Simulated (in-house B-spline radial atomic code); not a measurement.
# RPA and G0W0 on PBEsol: Rn⁶⁺

Configuration [Xe] 4f14 5d10 6s2, mean-field start PBEsol. Computed with an all-electron radial atomic-structure program (B-spline basis): all electrons, scalar-relativistic (spin-free one-electron X2C), finite nucleus, each spin shell either full or empty, empty states to l = 9 with an (l + 1/2)⁻⁴ tail; G0W0 by contour deformation at full frequency.

Without the two-electron picture change, the correlation of inner shells comes somewhat too large for so heavy an element.

Command:
```bash
python run_gw.py task.json out
```
Settings (radii: box in bohr, nucleus in fm):
```
Z                        86
electrons                80
configuration            [Xe] 4f14 5d10 6s2
hamiltonian              x2c
method                   pbesol
lmax                     9
rms_radius               5.6915
spin_polarised           False
box_radius               9.29
intervals                66
ion_configuration        [Xe] 4f14 5d10 6s1
```

Run time, properties included: 13 s on 1 thread of Arm Neoverse V2, with other jobs on the host.

Energies (hartree):

```tsv
term	value
mean-field total	-23548.36401
Hartree-Fock functional on these orbitals	-23548.45182
direct second order	-8.3421
second-order exchange	2.0545
SOSEX correction	1.9399
```

What is the RPA correlation energy, and what remains with SOSEX?

RPA gives -7.3758 hartree (-2.51 eV per electron); RPA + SOSEX gives -5.4359, and the second-order doubles -6.2875 hartree (no singles). SOSEX takes back 26 % of the RPA value.

Quasi-particle levels (eV):

```
level  occupied  mean field  Σx - vxc     Σc  QP weight    G0W0
   6s       yes      -85.09     -3.56      ?          ?       ?
   6p        no      -66.39      6.62  -1.77      0.970  -61.54
```

G0W0 = mean field + (Σx - vxc) + Σc, with Σc (partial-wave tail included) taken at the quasi-particle energy. Only the outer levels were computed. Levels of low weight are left out.

Where does G0W0 put 6s?

At -91.41 eV, with Σc = -2.76 eV and a quasi-particle weight of 0.968. The tabulated removal energy is 88 ± 2 eV (NIST, tabulated theory); the calculation leaves out spin-orbit coupling, Breit and QED terms, and what these don't explain is the method's own error.

What does it cost to remove one electron (to [Xe] 4f14 5d10 6s1) by differences of total energies, each species on its own start (correlation terms add to the Hartree-Fock functional)?

PBEsol 91.29 eV, Hartree-Fock functional 88.27 eV, + RPA 91.27 eV, + RPA + SOSEX 90.63 eV, + second order 92.34 eV. Tabulated: 88 ± 2 eV (NIST, tabulated theory); the calculation leaves out spin-orbit coupling, Breit and QED terms, and what these don't explain is the method's own error.
